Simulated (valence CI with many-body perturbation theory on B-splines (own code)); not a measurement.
**Level structure of Db CI**

Calculated by relativistic CI+MBPT: three valence electrons over a frozen Dirac-Fock core [He], a basis of 11 s, 11 p, 10 d, 8 f, 5 g, 2 h functions for each j, with the one-electron correlation potential Σ1 (screened to all orders), the two-electron term Σ2, the three-electron term Σ3, Breit, model QED; selected single and double excitations, second order for the rest, scaled by the run's own slope (own B-spline code, finite nucleus).

The last digits are not significant, and no measured levels were compared; by estimate large intervals hold to a few tenths of a per cent, small ones and those within an open d or f shell to about a per cent.

Levels 136 to 180 of 195, with energies above the lowest level, (2s^2 2p1/2) J=1/2. "Leading %" is the weight of the configuration and term that name the level; weights of strongly mixed levels are sums over their largest components and can fall short, so below about 35 % the name and the second component can differ from the true leading terms, or belong to a minority configuration. In the jj column 3d3/2^4 stands for four electrons in 3d with j = 3/2. Lifetimes count E1, E2, E3, M1 and M2 decay at the calculated energies, and are blank where another channel may lead or the interval is too uncertain; long ones can be off by a factor of two.

```tsv
No.	Configuration	Term	J	E (eV)	Leading %	Lifetime	Second component	g	Leading jj
136	2p2 3d	4D	7/2	37658	48	1.58 fs	37 % 2p2 3d 4F	1.273	2p1/2 2p3/2 3d5/2 (100 %)
137	2p2 3d	2G	9/2	37669	66	1.80 fs	34 % 2p2 3d 4F	1.130	2p1/2 2p3/2 3d5/2 (100 %)
138	2p2 3d	2P	3/2	37682	47	186 as	22 % 2p2 3d 4P	1.301	2p1/2 2p3/2 3d5/2 (100 %)
139	2p2 3d	2F	5/2	37683	42	174 as	22 % 2p2 3d 2D	1.067	2p1/2 2p3/2 3d5/2 (100 %)
140	2p2 3d	2D	5/2	37703	42	91.2 as	41 % 2p2 3d 4P	1.270	2p1/2 2p3/2 3d5/2 (100 %)
141	2p2 3d	2F	7/2	37709	72	89.2 as	15 % 2p2 3d 4F	1.099	2p1/2 2p3/2 3d5/2 (100 %)
142	2p2 3d	2D	3/2	37730	59	128 as	25 % 2p2 3d 2P	0.923	2p1/2 2p3/2 3d5/2 (100 %)
143	2p2 3d	2P	1/2	37735	54	126 as	39 % 2p2 3d 2S	1.278	2p1/2 2p3/2 3d5/2 (100 %)
144	2s2 5s	2S	1/2	38187	98	1.40 fs		1.986	2s^2 5s (98 %)
145	2s2 5p	2P°	1/2	38215	98	2.00 fs		0.649	2s^2 5p1/2 (98 %)
146	2s 2p 5s	4P°	1/2	38499	74	1.47 fs	26 % 2s 2p 5s 2P°	2.134	2s 2p1/2 5s (100 %)
147	2s 2p 5p	4D	1/2	38524	63	1.24 fs	22 % 2s 2p 5p 2P	0.460	2s 2p1/2 5p1/2 (100 %)
148	2s 2p 5s	4P°	3/2	38538	56	1.44 fs	44 % 2s 2p 5s 2P°	1.476	2s 2p1/2 5s (100 %)
149	2s 2p 5s	2P°	1/2	38545	85	1.51 fs	15 % 2s 2p 5s 4P°	0.818	2s 2p1/2 5s (100 %)
150	2s 2p 5p	4D	3/2	38563	38	976 as	36 % 2s 2p 5p 2D	1.031	2s 2p1/2 5p1/2 (100 %)
151	2s 2p 5p	4P	1/2	38573	39	1.48 fs	21 % 2s 2p 5p 2P	1.602	2s 2p1/2 5p1/2 (100 %)
152	2s2 5p	2P°	3/2	38708	98	5.41 fs		1.322	2s^2 5p3/2 (98 %)
153	2s2 5d	2D	3/2	38724	98	526 as		0.787	2s^2 5d3/2 (98 %)
154	2s2 5d	2D	5/2	38839	98	642 as		1.189	2s^2 5d5/2 (98 %)
155	2s2 5f	2F°	5/2	38847	98	1.16 fs		0.845	2s^2 5f5/2 (98 %)
156	2s2 5f	2F°	7/2	38900	98	1.25 fs		1.132	2s^2 5f7/2 (98 %)
157	2s2 5g	2G	7/2	38901	98	2.14 fs		0.877	2s^2 5g7/2 (98 %)
158	2s2 5g	2G	9/2	38932	98	2.20 fs		1.100	2s^2 5g9/2 (98 %)
159	2s 2p 5p	4P	3/2	39020	29	2.78 fs	27 % 2s 2p 5p 4D	1.344	2s 2p1/2 5p3/2 (100 %)
160	2s 2p 5d	4F°	3/2	39033	54	890 as	16 % 2s 2p 5d 2D°	0.723	2s 2p1/2 5d3/2 (100 %)
161	2p2 5s	4P	1/2	39045	32	1.46 fs	23 % 2p2 5s 2S	1.818	2p1/2^2 5s (71 %)
162	2s 2p 5p	2D	5/2	39061	44	5.61 fs	40 % 2s 2p 5p 4D	1.282	2s 2p1/2 5p3/2 (100 %)
163	2s 2p 5p	2D	3/2	39061	37	1.94 fs	27 % 2s 2p 5p 2P	1.273	2s 2p1/2 5p3/2 (100 %)
164	2s 2p 5p	2P	1/2	39068	25	1.50 fs	16 % 2s 2p 5p 2S	1.556	2s 2p1/2 5p3/2 (72 %)
165	2p2 5p	4D°	1/2	39068	22	356 as	20 % 2s 2p 5d 4D°	0.589	2p1/2^2 5p1/2 (59 %)
166	2s 2p 5d	2F°	5/2	39072	39	1.60 fs	35 % 2s 2p 5d 4F°	0.963	2s 2p1/2 5d3/2 (100 %)
167	2s 2p 5d	2D°	3/2	39075	29	535 as	22 % 2s 2p 5d 4F°	0.971	2s 2p1/2 5d3/2 (100 %)
168	2s 2p 5d	4D°	1/2	39082	30	1.25 fs	19 % 2s 2p 5d 2P°	0.559	2s 2p1/2 5d3/2 (60 %)
169	2s 2p 5d	4D°	5/2	39150	27	638 as	24 % 2s 2p 5d 2F°	1.211	2s 2p1/2 5d5/2 (100 %)
170	2s 2p 5f	4G	5/2	39156	43	1.19 fs	19 % 2s 2p 5f 4F	0.844	2s 2p1/2 5f5/2 (100 %)
171	2s 2p 5d	2F°	7/2	39190	44	637 as	34 % 2s 2p 5d 4F°	1.198	2s 2p1/2 5d5/2 (100 %)
172	2s 2p 5d	2F°	5/2	39191	33	639 as	30 % 2s 2p 5d 2D°	1.168	2s 2p1/2 5d5/2 (100 %)
173	2s 2p 5d	2P°	3/2	39192	40	642 as	29 % 2s 2p 5d 2D°	1.172	2s 2p1/2 5d5/2 (100 %)
174	2s 2p 5f	2G	7/2	39196	41	1.21 fs	32 % 2s 2p 5f 4G	0.953	2s 2p1/2 5f5/2 (100 %)
175	2s 2p 5f	4G	5/2	39197	31	1.19 fs	31 % 2s 2p 5f 2F	0.890	2s 2p1/2 5f5/2 (100 %)
176	2s 2p 5f	4F	3/2	39197	45	1.17 fs	44 % 2s 2p 5f 2D	0.695	2s 2p1/2 5f5/2 (100 %)
177	2s 2p 5f	2G	7/2	39209	25	1.26 fs	25 % 2s 2p 5f 4D	1.137	2s 2p1/2 5f7/2 (100 %)
178	2s 2p 5g	4H°	7/2	39209	41	2.13 fs	20 % 2s 2p 5g 4G°	0.877	2s 2p1/2 5g7/2 (100 %)
179	2s 2p 5g	4F°	9/2	39240	26	2.20 fs	24 % 2s 2p 5g 4G°	1.100	2s 2p1/2 5g9/2 (100 %)
180	2s 2p 5f	2G	9/2	39249	44	1.26 fs	31 % 2s 2p 5f 4G	1.152	2s 2p1/2 5f7/2 (100 %)
```

Timing: the calculation behind this took 70 s (wall time) on one thread of AMD EPYC 7R43 (Zen 3). The host was shared with other jobs.
